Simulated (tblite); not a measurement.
Compound: C7H11OP.
Numbering: `[CH3:1][c:2]1[cH:3][p:4][c:5]([CH:6]([CH3:7])[CH3:8])[o:9]1` (hydrogens: H10, H11, H12 on C1; H13 on C3; H14 on C6; H15, H16, H17 on C7; H18, H19, H20 on C8)

Structure optimised with GFN2-xTB, isolated species.

Task: Give the optimised bond lengths and angles.

Result: 
```tsv
bond	length (bohr)
C1–C2	2.816
C2–C3	2.565
C3–P4	3.339
P4–C5	3.245
C5–C6	2.832
C6–C7, C6–C8	2.890
C5–O9	2.540
C2–O9	2.539
C1–H10, C1–H11, C1–H12	2.056
C3–H13	2.030
C6–H14	2.071
C7–H15 and 5 like bonds	2.055
```

Bonds in one row agree within 0.02 bohr and their mean is given. A selection of angles:
```tsv
angle	degrees
C1–C2–C3	129.0
C1–C2–O9	116.8
C3–C2–O9	114.3
C2–C3–P4	111.4
C3–P4–C5	87.4
P4–C5–C6	128.5
P4–C5–O9	114.9
C6–C5–O9	116.6
C5–C6–C7	110.0
C7–C6–C8	110.4
C2–O9–C5	112.1
```

Dihedral angles: P4–C5–C6–C7 -68° (synclinal). The mirror-image conformer, all signs reversed, is as good.

The 2 C–P bonds span 1.717 Å (P4–C5, aromatic) to 1.767 Å (C3–P4, aromatic), a spread of 0.050 Å. O9 (furan-type oxygen) is bent (angle 112.1°). Of the pairs four or more bonds apart, P4···H20 is among the closest relative to their van der Waals radii: 2.99 Å, 100 % of the sum of Bondi's values. The C–C distances run from 1.357 Å (C2–C3, aromatic) to 1.530 Å (C6–C7, drawn single), a spread of 0.173 Å. The 5-membered ring C2–C3–P4–C5–O9 has internal angles of 87.4° to 114.9°; it is planar, 0.00 Å rms from its mean plane, widest ring torsion 0°.

Point group: near Cs, missed by 0.30 Å at most; the miss may be what the optimiser left on a soft mode. Its lowest GFN2-xTB frequency is 17i cm⁻¹, too small to tell a flat minimum from a shallow saddle. One conformer, not necessarily the lowest. 2 starts were optimised and ended at 0.00 and 0.47 kcal/mol (GFN2-xTB); the lowest of these is shown.

Hardware: one thread, Arm Neoverse V1 (aarch64), shared host. Cost: 1.1 s wall. These figures are those of the optimisation.

All values are computed, not measured.
